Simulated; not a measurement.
Saddle point of CH9NOSi, closed shell (CH₇NOSi ([CH3][NH][SiH2][OH]) + H₂ → CH₇NOSi ([CH3][NH2][SiH2][O]) + H₂; bonds formed: N2–H7, H8–H13; bonds broken: O6–H13, H7–H8), PBE0-D4/def2-TZVP structure:

```xyz
13
angstrom
Si -1.2708 0.6872 0.2784
N -0.0106 -0.6586 0.0508
C 0.7662 -0.6328 -1.1944
H -2.4214 -0.0320 0.8935
H -1.6384 1.1112 -1.1008
O -0.4648 1.7152 1.1689
H 0.6910 -0.2998 0.9027
H 1.2823 0.4187 1.7162
H -0.3520 -1.5915 0.2541
H 1.5558 -1.3848 -1.1679
H 0.1261 -0.8051 -2.0607
H 1.2289 0.3499 -1.2907
H 0.5076 1.1220 1.5500
```

Energies are electronic, without zero-point energy. Barriers and step energies count from the start structure reached by relaxing down the imaginary mode; all methods use the PBE0-D4 structures, on which another method's saddle can fall below an end. Basis: def2-TZVPP, with def2-QZVPP for the basis limit; cores frozen in the correlated methods. B3LYP uses VWN-RPA correlation. Extrapolation: Hartree–Fock as exp(−7.88 √X), correlation as X^−2.97.

```
      method  barrier (kcal/mol)  step energy (kcal/mol)
       SPW92               26.31                   22.77
      PBE-D4               35.38                   22.19
     BLYP-D4               38.70                   21.87
   r2SCAN-D4               38.86                   23.90
      B97M-V               41.82                   23.95
     PBE0-D4               39.95                   25.31
    B3LYP-D4               42.24                   24.63
  r2SCAN0-D4               42.30                   26.28
    BHLYP-D4               47.84                   27.76
CAM-B3LYP-D4                   ?                   25.97
     wB97X-V               44.89                   25.68
     wB97M-V               45.01                   25.52
      B2PLYP                   ?                   24.60
    PBE-QIDH               43.96                   26.10
  RPA on PBE                   ?                   23.90
          HF               61.00                   31.62
         MP2               45.02                   24.25
        CCSD               48.59                   26.26
     CCSD(T)               46.03                   24.88
```

Problem. Fill in the withheld barriers. (An estimate is asked for; the value comes from the calculation.)

Solution. By the calculation: RPA on PBE 45.59; B2PLYP 44.75; CAM-B3LYP-D4 43.29 kcal/mol. Each is the energy of the saddle less that of the start structure, by the same method.

For comparison, the barrier by CCSD(T) at an estimated basis limit (MP2 extrapolated from triple and quadruple zeta, plus CCSD(T) − MP2 in triple zeta) is 46.30 kcal/mol.

No T1 diagnostic of these runs exceeds 0.014.

Labels in which every atom is bracketed show which atoms are joined, not bond orders.

For scale, one of the runs: CCSD(T)/def2-TZVPP, 261 basis functions, launched by `dft run in.yaml --threads 4 --pin off --events-out ev --progress --plain --max-ram 9574MiB`. Hardware: 4 CPU threads of an Arm Neoverse V1, shared host. Wall time 2.8 min; peak host memory 6.3 GiB.
